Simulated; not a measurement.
```yaml
crystal:
  periodic: [false, false, false]
  atoms:
    - {symbol: C, position_ang: [-1.770151, 2.972271, -1.453140]}
    - {symbol: Ga, position_ang: [-0.822297, -0.538075, -0.750346]}
    - {symbol: Si, position_ang: [2.373202, -2.286982, 1.981047]}
    - {symbol: Cl, position_ang: [-3.027635, -3.334863, -2.781571]}
    - {symbol: H, position_ang: [-0.160048, 3.994551, -2.246022]}
    - {symbol: H, position_ang: [-2.309458, 3.927085, 0.296864]}
    - {symbol: H, position_ang: [-3.341747, 3.050860, -2.781458]}
    - {symbol: H, position_ang: [2.393066, -5.091769, 1.890378]}
    - {symbol: H, position_ang: [1.914222, -1.460742, 4.632791]}
    - {symbol: H, position_ang: [4.907691, -1.329089, 1.216934]}
basis:
  gaussian: {orbitals: x2c-TZVPPall}
magnetization: {spin_polarized: true, initial_magnetization: 2}
hamiltonian: {xc: {name: HF}}
correlation: {method: rpa, electrons: outside_noble_gas}
scf: {lower_state_search: off}
```

```sh
$ dft run in.yaml --threads 4 --pin off --events-out ev --progress --plain --max-ram 10444MiB
```

It prints (some lines left out):

```
Functional definition: HF
1425 factors; integrals over basis functions are off by at most 8.4e-4 eV
mean field evaluation 1: about -74363.8169 eV, gradient 2.1e1 eV
mean field evaluation 2: about -74363.8218 eV, gradient 2.1e1 eV
mean field evaluation 4: about -74369.3151 eV, gradient 8.1e0 eV
mean field evaluation 8: about -74373.6231 eV, gradient 5.1e0 eV
mean field evaluation 16: about -74375.9272 eV, gradient 5.5e-2 eV
mean field evaluation 32: about -74375.9455 eV, gradient 2.6e-6 eV
mean field -74375.94545015 eV, -2733.2655814666 hartree, gradient 2.6e-6 eV, S^2 5.362095; 0 other end points of the search recorded, 0 dependent functions left out
25 core orbitals not correlated: weight in the atoms' cores, before any rotation towards them, 1.000 or more for the frozen orbitals, at most 0.000 for the correlated occupied ones
reference -74375.94545015 eV, -2733.2655814666 hartree; 13, 11 occupied and 209, 211 virtual orbitals, 1425 factors
Total energy: -74391.54730003 eV, -2733.8389388741 hartree
Relativity: scalar
Checks for a lower state left out: stability, starts, cluster_reference, orbital_swaps, neighbouring_geometries, increment
```

In this input the coordinates are in bohr but typed as ångström. The run converged. The result belongs to that input, not to the molecule as meant.
